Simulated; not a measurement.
Reactions of C₂H₉AlSi (`CC[SiH2][AlH2]`).

Program: an electronic-structure code. Geometries: PBE0-D4/def2-TZVP. ΔE: electronic, gas phase. CCSD(T)/CBS adds triple-zeta CCSD(T) − MP2 to the extrapolated MP2 energy (def2 sets, frozen cores). This one scheme is used for every species. Double bonds are as drawn, so ΔE can hold a change between cis and trans. Functionals use def2-TZVPP. Elements past krypton have def2 core potentials. For Sn outer-core shells are correlated without core-valence functions, which leaves a few kJ/mol of doubt a bond. Each species was taken in one conformer, which may not be the lowest.

```tsv
reaction	CCSD(T)/CBS(def2) (kJ/mol)
`CC[SiH2][AlH2]` + `C[O][Sn][OH]` → `CO[SiH2][AlH2]` + `C[CH2][Sn][OH]`	?
`CC[SiH2][AlH2]` + `[CH3][AlH2]` → `[CH3][AlH][SiH2][AlH2]` + `CC`	-40
`CC[SiH2][AlH2]` + `F/C=C1/C[SiH2]1` → `CC[SiH2]F` + `[AlH2]/[CH]=C1/C[SiH2]1`	-225
`CC[SiH2][AlH2]` + `F[SiH2]O[SiH3]` → `[AlH2][SiH2]O[SiH3]` + `CC[SiH2]F`	28
`CC[SiH2][AlH2]` + `[OH][SnH3]` → `CC[O][SnH3]` + `[AlH2][SiH3]`	68
`CC[SiH2][AlH2]` → `C[CH2][AlH][SiH3]`	-3
`CC[SiH2][AlH2]` + `BCB(C)F` → `BC[SiH2]CC` + `C[B](F)[AlH2]`	?
`CC[SiH2][AlH2]` + NH₃ → `NC[SiH2][AlH2]` + CH₄	?
`CC[SiH2][AlH2]` + `O[SiH3]` → `[AlH2][SiH2]O[SiH3]` + `CC`	-105
`CC[SiH2][AlH2]` + H–F → `CC[SiH2]F` + `[AlH3]`	-133
```

Problem. Fill in the missing values. (Best estimate.)

Solution. The program gave: `CC[SiH2][AlH2]` + `C[O][Sn][OH]` → `CO[SiH2][AlH2]` + `C[CH2][Sn][OH]`: +21.4 kJ/mol; `CC[SiH2][AlH2]` + `BCB(C)F` → `BC[SiH2]CC` + `C[B](F)[AlH2]`: +48.4 kJ/mol; `CC[SiH2][AlH2]` + NH₃ → `NC[SiH2][AlH2]` + CH₄: +39.4 kJ/mol.

Largest T1 diagnostic: 0.017, for `C[O][Sn][OH]`.

Wall-clock times of runs on species here (2 to 16 atoms): PBE0-D4/def2-TZVPP single point (25 runs), 0.15 to 8.5 s each on 2 to 4 threads; PBE0-D4/def2-TZVP vibrational analysis (16 runs), 1.2 s to 3.5 min each on 2 to 4 threads, plus one NVIDIA H100 GPU for 2 of the runs. They ran on various AMD EPYC, Arm Neoverse and Intel Xeon processors (where recorded). Some hosts and some GPUs were shared, and the program was a development build.
